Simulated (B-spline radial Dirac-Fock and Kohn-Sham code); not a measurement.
## Total and shell-resolved photoionisation of Bh⁴⁺

System: bohrium as Bh⁴⁺, configuration [Rn] 5f14 6d3 (predicted ground configuration).

Input file task.json (cfg lists n, l and occupation; rrms is the nuclear radius in fm):

```json
{"items": [{
  "Z": 107,
  "q": 4,
  "cfg": [[1, 0, 2], [2, 0, 2], [2, 1, 6], [3, 0, 2], [3, 1, 6], [3, 2, 10], [4, 0, 2], [4, 1, 6], [4, 2, 10], [4, 3, 14], [5, 0, 2], [5, 1, 6], [5, 2, 10], [5, 3, 14], [6, 0, 2], [6, 1, 6], [6, 2, 3]],
  "A": 270,
  "rrms": 5.9733,
  "do": ["binding", "quiet", "photo"],
  "hv": [28.2, 49.6, 64.5, 94.6, 218.0, 239.0, 730.0, 1070.0, 1260.0, 2090.0, 3520.0, 6050.0, 9080.0, 12500.0, 14000.0, 22700.0, 53800.0, 55300.0, 58700.0, 74200.0, 98700.0, 107000.0, 119000.0, 120000.0]
}]}
```

Run with: `python xray_run.py task.json out`

The computed values come from an atomic code on a B-spline grid: a relativistic central-field model (Hartree-Slater potential of the initial state, Latter tail, multipole expansion of the photon field, Dirac-Fock thresholds).

Computed thresholds (eV): K 168887.1, L1 33828.8, L2 32783.6, L3 24501.0, M1 9058.7, M2 8574.7, M3 6579.2, M4 5844.2, M5 5487.3, N1 2588.2, N2 2358.2, N3 1796.2, N4 1440.4, N5 1345.3, N6 876.2, N7 849.5, O1 682.2, O2 581.8, O3 430.0, O4 282.4, O5 260.0, O6 87.98, O7 83.98, P1 151.7, P2 116.1, P3 86.34, P4 48.01, P5 46.06.

| photon energy (eV) | total (b) | K (%) | L (%) | M (%) | N (%) | O (%) | P (%) |
| --- | --- | --- | --- | --- | --- | --- | --- |
| 64.5 | 1.638e+06 | – | – | – | – | – | 100.0 |
| 94.6 | 1.583e+07 | – | – | – | – | 92.9 | 7.1 |
| 218 | 2.413e+06 | – | – | – | – | 86.0 | 14.0 |
| 239 | 1.178e+06 | – | – | – | – | 76.5 | 23.5 |
| 730 | 1.003e+06 | – | – | – | – | 95.1 | 4.9 |
| 1070 | 3.637e+06 | – | – | – | 82.1 | 17.1 | 0.8 |
| 1260 | 2.618e+06 | – | – | – | 80.4 | 18.6 | 0.9 |
| 2090 | 1.235e+06 | – | – | – | 82.8 | 16.2 | 0.9 |
| 3520 | 398300 | – | – | – | 81.6 | 17.2 | 1.2 |
| 6050 | 334200 | – | – | 66.7 | 26.6 | 6.1 | 0.5 |
| 9080 | 152300 | – | – | 73.0 | 21.3 | 5.2 | 0.5 |
| 12500 | 68690 | – | – | 72.9 | 21.1 | 5.3 | 0.6 |
| 14000 | 51680 | – | – | 72.9 | 21.1 | 5.3 | 0.7 |
| 22700 | 15170 | – | – | 72.8 | 20.9 | 5.5 | 0.8 |
| 53800 | 6233 | – | 73.7 | 19.1 | 5.5 | 1.5 | 0.3 |
| 55300 | 5812 | – | 73.7 | 19.1 | 5.4 | 1.5 | 0.3 |
| 58700 | 4992 | – | 73.8 | 19.0 | 5.4 | 1.5 | 0.3 |
| 74200 | 2735 | – | 74.1 | 18.8 | 5.4 | 1.5 | 0.3 |
| 98700 | 1303 | – | 74.2 | 18.7 | 5.3 | 1.5 | 0.3 |
| 107000 | 1056 | – | 74.3 | 18.7 | 5.3 | 1.5 | 0.3 |
| 119000 | 800.2 | – | 74.3 | 18.6 | 5.3 | 1.5 | 0.3 |
| 120000 | 783.0 | – | 74.3 | 18.6 | 5.3 | 1.5 | 0.3 |

Run: 10 s of CPU time on 1 thread of Neoverse-V2 (shared host), peak memory 0.50 GiB.
